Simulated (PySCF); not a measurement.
Compound: SnH2.
SMILES: `[H][Sn][H]`

The closed-shell ground state was solved at several levels (PySCF, density fitting, gas phase). Geometry: PBE0-D3(BJ)/def2-SVP; no solvent, vibrations or thermal averaging. Atoms past krypton carry effective core potentials; spin–orbit coupling is left out.

| level | basis functions | total energy (Eh) | HOMO (eV) | LUMO (eV) | gap (eV) | dipole (D) |
| --- | --- | --- | --- | --- | --- | --- |
| CAM-B3LYP/def2-SVPD | 48 | -215.4309 | -7.84 | -2.02 | 5.82 | 0.78 |
| wB97X-D/pcSseg-1 (def2-TZVP on Sn) | 60 | -215.5259 | -8.40 | -1.36 | 7.04 | 0.84 |

(1) Estimate the row for PBE0/pcSseg-1 (def2-TZVP on Sn), a basis of 60 functions; the other rows only guide the guess.

(2) Over all these levels, which gives the widest orbital gap and which the narrowest?

(3) How far do the dipole and the HOMO energy spread over the levels?

Answers

(1) Total energy -215.4568 Eh, HOMO -6.64 eV, LUMO -2.98 eV, gap 3.66 eV, dipole 0.80 D.

(2) wB97X-D/pcSseg-1 (def2-TZVP on Sn) (range-separated hybrid) has the widest, 7.04 eV, and PBE0/pcSseg-1 (def2-TZVP on Sn) (global hybrid, 25 % exact exchange) the narrowest, 3.66 eV. The two share the basis. From the narrowest to the widest the HOMO moves by -1.76 eV and the LUMO by +1.62 eV.

(3) The dipole runs from 0.78 to 0.84 D (mean 0.81 D) and the HOMO from -8.40 to -6.64 eV.

The pairwise dispersion term of wB97X-D wasn't added to the energies; at a given geometry it leaves orbitals and properties as they are.

Wall time of the runs with 3 atoms in the input: PBE0/pcSseg-1 Sn:def2-TZVP NMR shielding, 0.6 s; wB97X-D/pcSseg-1 Sn:def2-TZVP NMR shielding, 0.6 s; TDDFT CAM-B3LYP/def2-SVPD, 1.3 s. They ran on one thread (processor not recorded). The times give a sense of scale, and aren't a controlled comparison.
